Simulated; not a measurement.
Reactions of C2H8O2Si, SMILES `OCOC[SiH3]`.

Calculated with an electronic-structure code (gas phase, PBE0-D4/def2-TZVP geometries, no zero-point term in ΔE). CCSD(T)/CBS adds triple-zeta CCSD(T) − MP2 to the extrapolated MP2 energy (def2 sets, frozen cores). This one scheme is used for every species. Functionals use def2-TZVPP. B3LYP here is the variant with VWN-RPA as its local correlation; programs differ in this. def2 core potentials past Kr. For Br, In, Sn outer-core shells are correlated without core-valence functions, which leaves a few kJ/mol of doubt a bond. Scalar relativity is left out up to krypton. Each species was taken in one conformer, which may not be the lowest.

| reaction | ωB97X-V (eV) | B3LYP-D4 (eV) | ωB97M-V (eV) |
| --- | --- | --- | --- |
| `OCOC[SiH3]` + `[OH][SnH]([F])[F]` → `[F][SnH]([F])[O][SiH3]` + `COCO` | -1.22 | -1.23 | -1.21 |
| `OCOC[SiH3]` + `O[SiH2]S` → `O[SiH2]SC[SiH3]` + `OCO` | -0.35 | -0.37 | -0.39 |
| `OCOC[SiH3]` + `CSCS` → `CSCS[SiH3]` + `COCO` | -0.81 | -0.82 | -0.82 |
| `OCOC[SiH3]` + `FCS` → `FCS[SiH3]` + `COCO` | -0.75 | -0.75 | -0.75 |
| `OCOC[SiH3]` + `[OH][InH][Br]` → `[SiH3][O][InH][Br]` + `COCO` | -1.32 | -1.33 | -1.31 |
| `OCOC[SiH3]` + NH₃ → `NCOC[SiH3]` + H₂O | 0.00 | -0.01 | -0.01 |
| `OCOC[SiH3]` + `OCS` → `OCSC[SiH3]` + `OCO` | -0.68 | -0.69 | -0.71 |
| `OCOC[SiH3]` + `C[SiH](N)N` → `C[Si](N)(N)[SiH3]` + `COCO` | -0.16 | -0.18 | -0.10 |
| `OCOC[SiH3]` → `CO[SiH](C)O` | -3.57 | -3.63 | -3.67 |
| `OCOC[SiH3]` → `C[Si](C)(O)O` | -4.57 | -4.62 | -4.73 |

Task: Give the CCSD(T)/CBS values in the same order. (An estimate is asked.)

Result: The calculation gave: -1.27, -0.44, -0.84, -0.77, -1.35, -0.06, -0.75, -0.15, -3.73, -4.80 eV.

Largest T1 diagnostic: 0.015, for `[OH][SnH]([F])[F]`.

Wall-clock times of runs on species here (3 to 15 atoms): PBE0-D4/def2-TZVPP single point (22 runs), 0.2 to 13 s each on 2 to 4 threads, plus one NVIDIA H100 GPU for 2 of the runs; PBE0-D4/def2-TZVP vibrational analysis (15 runs), 0.8 s to 3.7 min each on 2 to 4 threads. They ran on various AMD EPYC, Arm Neoverse and Intel Xeon processors (where recorded). Some hosts and some GPUs were shared, and the program was a development build.
